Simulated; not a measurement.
The sulfur ion S10+, 6 electrons, occupied as 2s2 2p2 3d2 (not the ground configuration). Calculated with a radial shooting solver on a logarithmic mesh with Libxc functionals: Dirac Kohn-Sham, SOGGA, spin-unpolarised, spherical densities, finite nucleus; open shells are shared between the two j in proportion to 2j + 1; Fermi nuclear charge, rms radius 3.2611 fm.

Normalised radial functions P(r) = r R(r) (large component), r in bohr:

```
   r/bohr * 2p1/2, o 3p1/2 (the largest magnitude, 1.69, reaches the edge; | marks zero, & curves that meet)
  0.00539                             &
 0.006029                             &
 0.006744                             &
 0.007543                             &
  0.00837                             &
 0.009362                             &
  0.01047                             &
  0.01162                             &
    0.013                             &
  0.01454                             o*
  0.01613                             o*
  0.01804                             o*
  0.02018                             |&
  0.02257                             |&
  0.02504                             |o*
  0.02801                             |o*
  0.03133                             |o*
  0.03477                             |o *
  0.03889                             | o*
  0.04349                             | o *
  0.04826                             | o  *
  0.05398                             |  o  *
  0.06038                             |  o   *
  0.06753                             |   o   *
  0.07494                             |    o    *
  0.08382                             |    o     *
  0.09375                             |     o      *
    0.104                             |      o       *
   0.1164                             |       o        *
   0.1301                             |        o         *
   0.1444                             |        o          *
   0.1615                             |         o           *
   0.1807                             |          o            *
   0.2021                             |          o             *
   0.2242                             |          o              *
   0.2508                             |         o                *
   0.2805                             |        o                 *
   0.3113                             |      o                  *
   0.3482                             |    o                   *
   0.3894                             | o                    *
   0.4321                            o|                    *
   0.4833                        o    |                 *
   0.5406                    o        |              *
   0.6046                 o           |          *
   0.6709              o              |        *
   0.7504            o                |     *
   0.8394           o                 |   *
   0.9314           o                 |  *
    1.042            o                | *
    1.165              o              |*
    1.293                o            *
    1.446                   o         *
    1.617                      o      *
    1.809                         o   *
    2.007                          o  *
    2.245                            o*
    2.511                            o*
    2.787                             &
    3.117                             &
```

2p1/2: eigenvalue -571.96 eV, 0 radial nodes, <r> = 0.336 bohr, 90 % of the charge inside 0.544 bohr. 3p1/2 (empty): eigenvalue -207.47 eV, 1 radial node at r = 0.413 bohr, <r> = 0.951 bohr, 90 % of the charge inside 1.41 bohr.

Run time: the run behind this took 0.06 s of wall time on one thread (processor not recorded).
